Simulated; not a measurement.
CH₃BO₃ (`O=CB(O)O`), charge 0, multiplicity 1.

Question: Give a relaxed structure at PBE0-D4/def2-TZVP. (Estimate.)

Answer: Computed: 
```xyz
8

O    -0.1731    1.0334   -1.7431
C     0.5626    0.6803   -0.8473
B    -0.0346   -0.2205    0.3401
O     0.7748   -0.6213    1.3456
O    -1.3456   -0.5435    0.2793
H     1.6309    0.9857   -0.8657
H     0.3234   -1.1553    2.0066
H    -1.7383   -0.1588   -0.5155
```
Point group Cs.

Wall time of a run on this molecule: PBE0-D4/def2-TZVP vibrational analysis, 63 s. It ran on 2 threads of Intel Xeon 6975P-C. Shared host; development build.
